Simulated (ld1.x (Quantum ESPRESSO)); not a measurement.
## LDA (PZ) TM dataset for zinc, non-relativistic all-electron reference.

```json
{
 "Element": "Zn (Z = 30)",
 "Generator": "ld1.x (Quantum ESPRESSO) 7.5",
 "Type": "norm-conserving Troullier–Martins (Kleinman–Bylander form)",
 "Functional": "LDA (PZ)",
 "Relativity": "non-relativistic",
 "Frozen core": "[Ar]",
 "Valence charge": "12",
 "Reference configuration": "3d10 4s2 4p0",
 "Partial waves": "4s (bound): rc 1.60 bohr; 3d (bound): rc 0.65 bohr; 4p (bound, empty): rc 2.25 bohr",
 "Local potential": "the p channel",
 "Core correction": "none"
}
```

(1) Does the generator finish with these settings?

Answers

(1) No. ld1.x (Quantum ESPRESSO) 7.5 stopped with "run_pseudo: Errors in PS-KS equation": the pseudo-atom solver did not find the valence states with the expected number of nodes, which is the usual sign of a ghost state.

The run behind this lasted 0.26 s of wall time on one thread (processor not recorded).
